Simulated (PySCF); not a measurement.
**MP2, SCS-MP2 and SOS-MP2 from spin components**

System: C₂H₇O, charge +1, singlet, at a GFN2-xTB geometry. Level: MP2/6-311G** run with PySCF. Sums are taken with unrounded values, so a last digit can differ.

PySCF was given this input:
```python
from pyscf import gto, scf, mp

mol = gto.Mole()
mol.atom = '''
    C     1.229002   -0.376044   -0.006615
    C     0.082470    0.601032   -0.001554
    O    -1.187187   -0.179769   -0.072140
    H    -1.974657    0.385114    0.075086
    H     0.076743    1.220246    0.897416
    H     0.082282    1.229470   -0.893188
    H     2.164696    0.175836   -0.029370
    H     1.232477   -0.994834    0.888186
    H     1.195690   -1.010221   -0.888520
    H    -1.148565   -0.917390    0.576526
'''
mol.basis = '6-311g**'
mol.charge = 1
mol.spin = 0
mol.verbose = 4
mol.build()

mf = scf.RHF(mol)
mf.kernel()

pt = mp.MP2(mf)
pt.kernel()
print('E(MP2) = %.10f' % pt.e_tot)
mf.analyze()
```

It gave an SCF energy of -154.438077 Eh, a same-spin correlation energy of -0.124058 Eh and an opposite-spin one of -0.441358 Eh.

Task: Work out the MP2, SCS-MP2 (6/5 and 1/3) and SOS-MP2 (1.3 and 0) correlation and total energies.

Result: MP2: -0.441358 + (-0.124058) = -0.565415 Eh, total -155.003492 Eh, as the program printed. SCS-MP2: 1.2 × (-0.441358) + (-0.124058)/3 = -0.570982 Eh, total -155.009059 Eh. SOS-MP2: 1.3 × (-0.441358) = -0.573765 Eh, total -155.011842 Eh. Opposite spins carry 78 % of the MP2 correlation; same-spin pairs are already kept apart by exchange.
